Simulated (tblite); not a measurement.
A geometry optimisation, step by step.

Compound: C7H7OS (doublet state).
Bonds: O1–C2, C2–C3, C3–C4 (aromatic), C4–C5 (aromatic), C5–C6 (aromatic), C6–S7, C6–C8 (aromatic), C8–C9 (aromatic), C3–C9 (aromatic). Hydrogens: H10 on O1; H11, H12 on C2; H13 on C4; H14 on C5; H15 on C8; H16 on C9.
Bond orders are those of one Lewis drawing.

Computed with GFN2-xTB (tblite), gas phase: L-BFGS steps from a force-field or distance-geometry start until the largest atomic force falls under 0.01 eV/Å. 11 of its 69 geometries are shown.

Step 0: E = -702.1826 eV, largest atomic force 1.565 eV/Å
```
atom  x, y, z in Å  |  force x, y, z in eV/Å
O1      2.694    0.603   -0.601    0.810  -0.218  -1.027
C2      2.017   -0.191    0.324    0.337  -0.588   1.095
C3      0.537   -0.066    0.183   -0.669  -0.078  -0.239
C4     -0.143   -0.923   -0.693   -0.725   0.302   0.336
C5     -1.528   -0.842   -0.848    0.805  -0.074  -0.120
C6     -2.222    0.129   -0.148   -1.311   0.727   0.406
S7     -4.010    0.259   -0.362    1.546  -0.072   0.230
C8     -1.551    1.009    0.728   -0.031   0.050   0.013
C9     -0.168    0.911    0.895   -1.027  -0.190  -0.344
H10     3.253    0.030   -1.162   -0.408   0.552   0.278
H11     2.306   -1.267    0.246   -0.101   0.597   0.097
H12     2.300    0.187    1.332   -0.029  -0.296  -0.224
H13     0.381   -1.690   -1.234    0.198  -0.026  -0.052
H14    -2.051   -1.506   -1.523    0.059   0.046   0.094
H15    -2.135    1.770    1.273    0.420  -0.537  -0.380
H16     0.312    1.598    1.579    0.126  -0.195  -0.164
```

Step 7: E = -702.3449 eV, largest atomic force 0.082 eV/Å
```
atom  x, y, z in Å  |  force x, y, z in eV/Å
O1      2.702    0.598   -0.615   -0.022   0.023   0.030
C2      2.017   -0.191    0.347    0.027   0.003   0.008
C3      0.522   -0.070    0.183    0.023  -0.007   0.010
C4     -0.158   -0.923   -0.683    0.013  -0.022  -0.026
C5     -1.520   -0.828   -0.849   -0.038   0.019   0.009
C6     -2.244    0.142   -0.144   -0.049   0.013  -0.013
S7     -3.948    0.261   -0.346    0.009   0.014   0.019
C8     -1.564    1.008    0.722   -0.022  -0.008  -0.020
C9     -0.201    0.897    0.877   -0.002   0.013   0.014
H10     3.246    0.040   -1.175   -0.058   0.005  -0.031
H11     2.304   -1.243    0.262    0.016  -0.026   0.036
H12     2.307    0.171    1.341    0.002   0.015   0.020
H13     0.387   -1.677   -1.229    0.054  -0.050  -0.037
H14    -2.046   -1.497   -1.513   -0.005  -0.001  -0.016
H15    -2.123    1.756    1.263    0.002  -0.004  -0.007
H16     0.312    1.567    1.549    0.051   0.011   0.004
```

Step 14: E = -702.3541 eV, largest atomic force 0.208 eV/Å
```
atom  x, y, z in Å  |  force x, y, z in eV/Å
O1      2.696    0.609   -0.572    0.161  -0.083  -0.103
C2      2.015   -0.199    0.376    0.096  -0.010   0.038
C3      0.519   -0.094    0.186    0.135  -0.007   0.033
C4     -0.155   -0.938   -0.697    0.054   0.053   0.100
C5     -1.519   -0.826   -0.862    0.092  -0.047  -0.025
C6     -2.239    0.143   -0.154    0.004   0.016   0.023
S7     -3.945    0.281   -0.324    0.033  -0.040  -0.040
C8     -1.554    1.008    0.709    0.044   0.026   0.060
C9     -0.193    0.889    0.871    0.037  -0.063  -0.050
H10     3.136    0.062   -1.230   -0.171   0.060   0.038
H11     2.336   -1.248    0.313   -0.049   0.106  -0.021
H12     2.304    0.189    1.363   -0.146  -0.064  -0.037
H13     0.405   -1.690   -1.242   -0.130   0.054   0.041
H14    -2.047   -1.486   -1.528   -0.053  -0.060  -0.083
H15    -2.116    1.752    1.250   -0.006   0.074   0.025
H16     0.348    1.556    1.528   -0.103  -0.015   0.001
```

Step 20: E = -702.3921 eV, largest atomic force 0.205 eV/Å
```
atom  x, y, z in Å  |  force x, y, z in eV/Å
O1      2.736    0.599   -0.506    0.139   0.036   0.098
C2      2.030   -0.209    0.416   -0.022   0.063  -0.055
C3      0.539   -0.129    0.196   -0.062   0.086  -0.085
C4     -0.145   -0.951   -0.697    0.000  -0.049  -0.027
C5     -1.507   -0.829   -0.884   -0.004   0.037   0.085
C6     -2.215    0.140   -0.162   -0.020   0.014  -0.019
S7     -3.920    0.293   -0.306   -0.048  -0.050  -0.081
C8     -1.523    1.005    0.698   -0.064  -0.019  -0.007
C9     -0.165    0.872    0.861   -0.064   0.024   0.046
H10     2.884    0.113   -1.319   -0.107  -0.047  -0.168
H11     2.389   -1.243    0.386   -0.042  -0.070  -0.021
H12     2.256    0.217    1.396    0.068  -0.046   0.082
H13     0.393   -1.702   -1.254    0.075  -0.094  -0.016
H14    -2.046   -1.474   -1.569    0.125   0.080   0.100
H15    -2.087    1.760    1.226    0.067   0.023   0.013
H16     0.374    1.546    1.508   -0.040   0.012   0.055
```

Step 27: E = -702.4221 eV, largest atomic force 0.167 eV/Å
```
atom  x, y, z in Å  |  force x, y, z in eV/Å
O1      2.796    0.562   -0.494   -0.005   0.063   0.138
C2      2.037   -0.205    0.419    0.050  -0.037  -0.017
C3      0.550   -0.109    0.182    0.014  -0.006   0.083
C4     -0.129   -0.952   -0.696   -0.013   0.057   0.010
C5     -1.491   -0.824   -0.869   -0.023   0.007  -0.050
C6     -2.215    0.146   -0.163    0.011  -0.006  -0.019
S7     -3.922    0.271   -0.342    0.057  -0.005  -0.029
C8     -1.527    1.008    0.700   -0.003   0.023  -0.023
C9     -0.169    0.873    0.861   -0.004   0.047  -0.010
H10     2.759    0.147   -1.358   -0.066  -0.013  -0.153
H11     2.372   -1.249    0.392   -0.065  -0.113   0.004
H12     2.261    0.203    1.407    0.084   0.020  -0.021
H13     0.398   -1.722   -1.246    0.042   0.059   0.054
H14    -2.015   -1.463   -1.560   -0.042  -0.077   0.001
H15    -2.064    1.778    1.229   -0.073  -0.019   0.019
H16     0.352    1.545    1.526    0.035   0.000   0.013
```

Step 34: E = -702.4417 eV, largest atomic force 0.126 eV/Å
```
atom  x, y, z in Å  |  force x, y, z in eV/Å
O1      2.813    0.520   -0.499   -0.072  -0.092  -0.047
C2      2.047   -0.225    0.425   -0.057  -0.004   0.015
C3      0.558   -0.093    0.200    0.014  -0.009   0.015
C4     -0.117   -0.937   -0.684    0.053   0.005  -0.011
C5     -1.476   -0.821   -0.878    0.033  -0.005   0.047
C6     -2.201    0.154   -0.181   -0.013   0.005   0.019
S7     -3.906    0.261   -0.380   -0.004   0.041  -0.001
C8     -1.526    1.018    0.691    0.012  -0.005   0.011
C9     -0.166    0.891    0.870    0.014  -0.009   0.001
H10     2.629    0.207   -1.393   -0.018   0.016   0.068
H11     2.330   -1.291    0.403    0.009   0.102  -0.043
H12     2.310    0.188    1.404    0.001  -0.053  -0.043
H13     0.428   -1.703   -1.216    0.031  -0.022  -0.005
H14    -2.004   -1.485   -1.547    0.047   0.014  -0.004
H15    -2.083    1.770    1.228   -0.010  -0.001  -0.025
H16     0.356    1.553    1.546   -0.040   0.017   0.001
```

Step 41: E = -702.4466 eV, largest atomic force 0.043 eV/Å
```
atom  x, y, z in Å  |  force x, y, z in eV/Å
O1      2.801    0.501   -0.512   -0.030   0.020   0.023
C2      2.046   -0.233    0.429   -0.003  -0.002   0.001
C3      0.559   -0.092    0.216    0.015   0.015  -0.013
C4     -0.103   -0.934   -0.677   -0.007  -0.017   0.037
C5     -1.461   -0.824   -0.874   -0.005   0.002   0.001
C6     -2.192    0.151   -0.182   -0.013   0.009  -0.009
S7     -3.893    0.278   -0.393   -0.012  -0.006  -0.021
C8     -1.524    1.020    0.690    0.001  -0.013   0.006
C9     -0.165    0.897    0.879    0.002  -0.019   0.015
H10     2.552    0.223   -1.401   -0.007  -0.010  -0.005
H11     2.324   -1.297    0.393    0.004   0.010   0.001
H12     2.325    0.171    1.405    0.033  -0.001  -0.022
H13     0.451   -1.699   -1.205   -0.005   0.009   0.010
H14    -1.979   -1.488   -1.548    0.000   0.002  -0.016
H15    -2.094    1.771    1.216    0.026   0.013  -0.007
H16     0.346    1.566    1.554    0.002  -0.012  -0.002
```

Step 48: E = -702.4481 eV, largest atomic force 0.025 eV/Å
```
atom  x, y, z in Å  |  force x, y, z in eV/Å
O1      2.784    0.509   -0.519   -0.017  -0.007  -0.016
C2      2.047   -0.233    0.430   -0.006  -0.009   0.007
C3      0.560   -0.099    0.229    0.001   0.011  -0.013
C4     -0.104   -0.939   -0.665    0.007  -0.015   0.008
C5     -1.460   -0.826   -0.872    0.016   0.006  -0.006
C6     -2.193    0.151   -0.185    0.013   0.001   0.007
S7     -3.893    0.284   -0.409    0.010   0.003  -0.013
C8     -1.524    1.016    0.691    0.006   0.020  -0.004
C9     -0.166    0.891    0.886   -0.005  -0.011   0.016
H10     2.525    0.224   -1.402    0.011   0.012  -0.017
H11     2.329   -1.296    0.388    0.023  -0.001  -0.009
H12     2.343    0.168    1.402   -0.010   0.009   0.011
H13     0.454   -1.699   -1.196   -0.011  -0.020   0.004
H14    -1.971   -1.485   -1.557   -0.010   0.007   0.009
H15    -2.084    1.779    1.209   -0.022   0.000   0.001
H16     0.345    1.563    1.559   -0.003  -0.005   0.013
```

Step 54: E = -702.4490 eV, largest atomic force 0.027 eV/Å
```
atom  x, y, z in Å  |  force x, y, z in eV/Å
O1      2.768    0.517   -0.526    0.018   0.014  -0.015
C2      2.049   -0.234    0.430   -0.001   0.010  -0.015
C3      0.559   -0.106    0.237   -0.012  -0.013   0.005
C4     -0.103   -0.947   -0.656   -0.005   0.003  -0.010
C5     -1.457   -0.824   -0.870   -0.002  -0.009   0.004
C6     -2.189    0.155   -0.187    0.006   0.009  -0.014
S7     -3.886    0.289   -0.428   -0.002   0.021   0.000
C8     -1.523    1.019    0.692    0.004  -0.011   0.006
C9     -0.167    0.884    0.895    0.004   0.005  -0.011
H10     2.511    0.229   -1.410   -0.005   0.000   0.019
H11     2.342   -1.294    0.382   -0.005   0.007   0.005
H12     2.350    0.170    1.399   -0.009  -0.003  -0.008
H13     0.451   -1.711   -1.185    0.005  -0.002   0.016
H14    -1.970   -1.479   -1.559    0.001  -0.006   0.009
H15    -2.085    1.785    1.205    0.001  -0.015  -0.001
H16     0.343    1.556    1.570    0.003  -0.010   0.009
```

Step 61: E = -702.4497 eV, largest atomic force 0.016 eV/Å
```
atom  x, y, z in Å  |  force x, y, z in eV/Å
O1      2.758    0.527   -0.534   -0.004  -0.002   0.005
C2      2.050   -0.230    0.427    0.005  -0.003   0.002
C3      0.559   -0.112    0.241    0.006   0.003   0.000
C4     -0.104   -0.954   -0.650    0.001  -0.004   0.005
C5     -1.457   -0.827   -0.870   -0.003  -0.003   0.005
C6     -2.186    0.160   -0.195   -0.002   0.000  -0.004
S7     -3.880    0.312   -0.445    0.007   0.008  -0.008
C8     -1.520    1.017    0.691   -0.010  -0.008   0.009
C9     -0.166    0.878    0.901   -0.003   0.003  -0.003
H10     2.495    0.235   -1.414    0.005   0.010  -0.006
H11     2.351   -1.287    0.376   -0.002  -0.009   0.003
H12     2.351    0.175    1.395    0.002   0.005  -0.003
H13     0.452   -1.725   -1.167   -0.008  -0.001  -0.012
H14    -1.971   -1.482   -1.556    0.005  -0.009   0.002
H15    -2.085    1.780    1.204    0.005   0.008   0.010
H16     0.344    1.541    1.584   -0.006   0.003  -0.005
```

Step 68: E = -702.4499 eV, largest atomic force 0.010 eV/Å
```
atom  x, y, z in Å  |  force x, y, z in eV/Å
O1      2.756    0.529   -0.535    0.001  -0.001   0.007
C2      2.050   -0.229    0.425    0.003   0.000   0.000
C3      0.559   -0.113    0.242    0.005   0.003  -0.003
C4     -0.104   -0.958   -0.647    0.000   0.001   0.000
C5     -1.457   -0.830   -0.868   -0.003   0.001   0.003
C6     -2.185    0.161   -0.196   -0.005  -0.005   0.007
S7     -3.877    0.323   -0.456    0.000   0.000  -0.008
C8     -1.520    1.015    0.693    0.000   0.001  -0.003
C9     -0.166    0.876    0.903    0.000  -0.003   0.001
H10     2.493    0.241   -1.417   -0.002   0.000   0.001
H11     2.353   -1.286    0.375    0.003   0.000  -0.002
H12     2.353    0.177    1.393    0.002  -0.001  -0.001
H13     0.449   -1.729   -1.165    0.003   0.002   0.000
H14    -1.970   -1.487   -1.553   -0.006   0.003   0.003
H15    -2.083    1.779    1.208   -0.003  -0.001  -0.001
H16     0.342    1.539    1.587    0.004  -0.001  -0.005
```

Task: Summarise the path.

Result: The energy falls by 25.79 kJ/mol from step 0 to step 68; nine tenths of that is first reached at step 28. It rises by more than 0.2 meV at steps 18 and 21. The largest force goes from 1.565 to 0.010 eV/Å. Among the bonds C6–S7 changes most, from 1.805 to 1.719 Å; the atoms move by 0.227 Å rms after alignment.

Task: Follow the three bonds and two angles with the largest change from start to end.

Result: 
```json
{"step": "0", "E above end (kJ/mol)": "25.79", "largest force (eV/Å)": "1.565", "C6–S7 (Å)": "1.805", "C8–H15 (Å)": "1.104", "C2–H12 (Å)": "1.113", "C3–C9–H16 (°)": "122.8", "C3–C2–H12 (°)": "108.0"}
{"step": "3", "E above end (kJ/mol)": "10.90", "largest force (eV/Å)": "0.283", "C6–S7 (Å)": "1.714", "C8–H15 (Å)": "1.078", "C2–H12 (Å)": "1.093", "C3–C9–H16 (°)": "120.4", "C3–C2–H12 (°)": "108.9"}
{"step": "6", "E above end (kJ/mol)": "10.21", "largest force (eV/Å)": "0.067", "C6–S7 (Å)": "1.719", "C8–H15 (Å)": "1.079", "C2–H12 (Å)": "1.097", "C3–C9–H16 (°)": "119.9", "C3–C2–H12 (°)": "109.5"}
{"step": "9", "E above end (kJ/mol)": "10.00", "largest force (eV/Å)": "0.068", "C6–S7 (Å)": "1.720", "C8–H15 (Å)": "1.080", "C2–H12 (Å)": "1.096", "C3–C9–H16 (°)": "119.3", "C3–C2–H12 (°)": "109.7"}
{"step": "12", "E above end (kJ/mol)": "9.75", "largest force (eV/Å)": "0.126", "C6–S7 (Å)": "1.719", "C8–H15 (Å)": "1.080", "C2–H12 (Å)": "1.099", "C3–C9–H16 (°)": "118.8", "C3–C2–H12 (°)": "109.9"}
{"step": "15", "E above end (kJ/mol)": "8.80", "largest force (eV/Å)": "0.405", "C6–S7 (Å)": "1.721", "C8–H15 (Å)": "1.077", "C2–H12 (Å)": "1.098", "C3–C9–H16 (°)": "118.6", "C3–C2–H12 (°)": "110.5"}
{"step": "18", "E above end (kJ/mol)": "11.81", "largest force (eV/Å)": "2.070", "C6–S7 (Å)": "1.719", "C8–H15 (Å)": "1.080", "C2–H12 (Å)": "1.089", "C3–C9–H16 (°)": "118.8", "C3–C2–H12 (°)": "108.2"}
{"step": "21", "E above end (kJ/mol)": "7.24", "largest force (eV/Å)": "1.496", "C6–S7 (Å)": "1.715", "C8–H15 (Å)": "1.080", "C2–H12 (Å)": "1.097", "C3–C9–H16 (°)": "118.9", "C3–C2–H12 (°)": "106.8"}
{"step": "24", "E above end (kJ/mol)": "3.80", "largest force (eV/Å)": "0.533", "C6–S7 (Å)": "1.718", "C8–H15 (Å)": "1.079", "C2–H12 (Å)": "1.096", "C3–C9–H16 (°)": "119.2", "C3–C2–H12 (°)": "107.5"}
{"step": "27", "E above end (kJ/mol)": "2.68", "largest force (eV/Å)": "0.167", "C6–S7 (Å)": "1.721", "C8–H15 (Å)": "1.078", "C2–H12 (Å)": "1.093", "C3–C9–H16 (°)": "119.3", "C3–C2–H12 (°)": "108.6"}
{"step": "30", "E above end (kJ/mol)": "1.56", "largest force (eV/Å)": "0.182", "C6–S7 (Å)": "1.720", "C8–H15 (Å)": "1.080", "C2–H12 (Å)": "1.092", "C3–C9–H16 (°)": "118.9", "C3–C2–H12 (°)": "109.9"}
{"step": "33", "E above end (kJ/mol)": "0.96", "largest force (eV/Å)": "0.121", "C6–S7 (Å)": "1.719", "C8–H15 (Å)": "1.080", "C2–H12 (Å)": "1.094", "C3–C9–H16 (°)": "118.7", "C3–C2–H12 (°)": "109.7"}
{"step": "35", "E above end (kJ/mol)": "0.67", "largest force (eV/Å)": "0.072", "C6–S7 (Å)": "1.720", "C8–H15 (Å)": "1.079", "C2–H12 (Å)": "1.094", "C3–C9–H16 (°)": "119.1", "C3–C2–H12 (°)": "109.9"}
{"step": "38", "E above end (kJ/mol)": "0.50", "largest force (eV/Å)": "0.063", "C6–S7 (Å)": "1.720", "C8–H15 (Å)": "1.079", "C2–H12 (Å)": "1.091", "C3–C9–H16 (°)": "119.3", "C3–C2–H12 (°)": "110.3"}
{"step": "41", "E above end (kJ/mol)": "0.32", "largest force (eV/Å)": "0.043", "C6–S7 (Å)": "1.719", "C8–H15 (Å)": "1.079", "C2–H12 (Å)": "1.093", "C3–C9–H16 (°)": "119.4", "C3–C2–H12 (°)": "110.1"}
{"step": "44", "E above end (kJ/mol)": "0.26", "largest force (eV/Å)": "0.061", "C6–S7 (Å)": "1.719", "C8–H15 (Å)": "1.079", "C2–H12 (Å)": "1.092", "C3–C9–H16 (°)": "119.4", "C3–C2–H12 (°)": "110.4"}
{"step": "47", "E above end (kJ/mol)": "0.20", "largest force (eV/Å)": "0.035", "C6–S7 (Å)": "1.719", "C8–H15 (Å)": "1.079", "C2–H12 (Å)": "1.092", "C3–C9–H16 (°)": "119.3", "C3–C2–H12 (°)": "110.7"}
{"step": "50", "E above end (kJ/mol)": "0.15", "largest force (eV/Å)": "0.041", "C6–S7 (Å)": "1.720", "C8–H15 (Å)": "1.079", "C2–H12 (Å)": "1.092", "C3–C9–H16 (°)": "119.5", "C3–C2–H12 (°)": "110.7"}
{"step": "53", "E above end (kJ/mol)": "0.10", "largest force (eV/Å)": "0.024", "C6–S7 (Å)": "1.719", "C8–H15 (Å)": "1.079", "C2–H12 (Å)": "1.093", "C3–C9–H16 (°)": "119.4", "C3–C2–H12 (°)": "110.7"}
{"step": "56", "E above end (kJ/mol)": "0.07", "largest force (eV/Å)": "0.025", "C6–S7 (Å)": "1.719", "C8–H15 (Å)": "1.080", "C2–H12 (Å)": "1.092", "C3–C9–H16 (°)": "119.4", "C3–C2–H12 (°)": "110.7"}
{"step": "59", "E above end (kJ/mol)": "0.04", "largest force (eV/Å)": "0.028", "C6–S7 (Å)": "1.720", "C8–H15 (Å)": "1.079", "C2–H12 (Å)": "1.092", "C3–C9–H16 (°)": "119.4", "C3–C2–H12 (°)": "110.6"}
{"step": "62", "E above end (kJ/mol)": "0.02", "largest force (eV/Å)": "0.014", "C6–S7 (Å)": "1.720", "C8–H15 (Å)": "1.079", "C2–H12 (Å)": "1.092", "C3–C9–H16 (°)": "119.3", "C3–C2–H12 (°)": "110.7"}
{"step": "65", "E above end (kJ/mol)": "0.01", "largest force (eV/Å)": "0.012", "C6–S7 (Å)": "1.719", "C8–H15 (Å)": "1.079", "C2–H12 (Å)": "1.092", "C3–C9–H16 (°)": "119.3", "C3–C2–H12 (°)": "110.7"}
{"step": "68", "E above end (kJ/mol)": "0.00", "largest force (eV/Å)": "0.010", "C6–S7 (Å)": "1.719", "C8–H15 (Å)": "1.079", "C2–H12 (Å)": "1.092", "C3–C9–H16 (°)": "119.4", "C3–C2–H12 (°)": "110.7"}
```

The cost below is that of the whole relaxation. Hardware: Arm Neoverse V2, one thread, on a shared host. Cost: 0.41 s.
